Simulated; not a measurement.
Species: Yb. Configuration: [Xe] 4f14 6s2. Calculated with a radial shooting solver on a logarithmic mesh with Libxc functionals: scalar-relativistic Kohn-Sham, Wu-Cohen GGA, spin-polarised, spherical densities, point nucleus.

Local quantities along the radius. ELF = 1/(1 + alpha^2) is the electron localisation function; alpha = (tau - tau_W)/tau_unif compares the Pauli kinetic energy density with that of the uniform gas (summed over spins); -r V(r) is the screened charge that the Kohn-Sham potential of spin up presents (atomic units). tau is taken from the large components.

r (bohr)    ELF    alpha  -r V(r)
0.002233  0.999  0.02942    69.09
0.002621  0.999  0.03194    68.93
0.0031    0.999  0.03544    68.72
0.003638  0.998  0.03991    68.49
0.00427   0.998  0.04590    68.22
0.005011  0.997  0.05411    67.92
0.005927  0.996  0.06626    67.54
0.006956  0.993  0.08300    67.12
0.008162  0.989   0.1077    66.64
0.009656  0.979   0.1477    66.05
0.01133   0.959   0.2080    65.41
0.0133    0.915   0.3047    64.69
0.0156    0.825   0.4600    63.86
0.01846   0.663   0.7130    62.87
0.02166   0.483    1.036    61.81
0.02542   0.359    1.335    60.61
0.03007   0.332    1.417    59.20
0.03529   0.405    1.212    57.71
0.04141   0.545   0.9137    56.07
0.0486    0.677   0.6914    54.26
0.05749   0.741   0.5910    52.15
0.06746   0.717   0.6281    49.96
0.07917   0.596   0.8240    47.59
0.09365   0.414    1.189    44.92
0.1099    0.342    1.387    42.20
0.129     0.432    1.147    39.38
0.1513    0.611   0.7973    36.47
0.179     0.724   0.6168    33.29
0.2101    0.697   0.6597    30.20
0.2465    0.491    1.017    27.09
0.2916    0.264    1.670    23.80
0.3422    0.315    1.475    20.74
0.4016    0.561   0.8847    17.79
0.4713    0.702   0.6518    14.93
0.5575    0.690   0.6707    12.16
0.6543    0.569   0.8706    9.872
0.7678    0.410    1.199    7.939
0.9083    0.345    1.379    6.271
1.066     0.413    1.192    4.992
1.251     0.520   0.9610    3.956
1.468     0.551   0.9036    3.122
1.736     0.454    1.096    2.435
2.038     0.269    1.647    1.917
2.391     0.132    2.562    1.495
2.829     0.116    2.758    1.193
3.319     0.261    1.682    1.039
3.895     0.620   0.7822   0.9239
4.571     0.868   0.3896   0.8215
5.407     0.940   0.2524   0.5858
6.346     0.950   0.2292   0.4401
7.447     0.930   0.2742   0.4101
8.809     0.834   0.4454   0.3285
10.34     0.525   0.9510   0.2207
12.13     0.116    2.759   0.1285

On this mesh the ELF has minima near r = 0.030, 0.11, 0.29, 0.91, 2.8 bohr, which separate the shells, and maxima near 0.057 (0.74), 0.18 (0.72), 0.47 (0.70), 1.5 (0.55), 6.3 (0.95).

Time and hardware: the calculation behind this needed 0.77 s of wall time on one thread (processor not recorded).
